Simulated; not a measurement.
Coupled-cluster diagnostics for the cluster TiSi₆⁺.

Geometry of the doublet (PBE0-D4/def2-SVP):

Cartesian coordinates in Å:
```
Ti -1.4051 -0.9993 -0.7638
Si -1.2568 1.3902 -1.3063
Si 1.3261 1.0141 1.7144
Si -0.9404 0.9102 0.9673
Si 0.9550 0.6000 -0.6340
Si 0.8907 -1.8014 -1.0858
Si 0.4304 -1.1138 1.1081
```

Correlated methods freeze 35 core orbitals; core or outer-core shells of Ti are correlated, in sets that lack core-valence functions. In CCSD on the charge 1 doublet the largest single amplitude is 0.25, so its Hartree–Fock determinant may place the open shell otherwise than the density functionals do. No other spin state of charge 1 was run. Another isomer (doublet) lies 0.20 eV lower at PBE0-D4/def2-TZVP; other spin states weren't run for this one.

(1) Estimate the CCSD(T) correlation energy, the shares of MP2 and (T), T1 and the reference's ⟨S²⟩ for: charge 1, doublet, own geometry in def2-SVP; and the rough time on 4 threads of Arm Neoverse V1 on a shared host.

Answers

(1) 
```csv
state,basis,correlation (eV),MP2 share (%),(T) share (%),T1,⟨S²⟩ (pure),wall time,remarks
"charge 1, doublet, own geometry",def2-SVP,-24.780,84.9,8.7,0.084,2.09 (0.75),82 s,"flagged by the program, large T1 (0.084), spin-contaminated (⟨S²⟩ 2.09)"
```
Customary marks for T1 are 0.02 (closed shells), 0.045 (open shells) and about 0.05 (3d metals). T1 exceeds 0.02 in 1 of 1 rows and 0.045 in 1; the higher it lies, the less the single-reference result can be trusted.
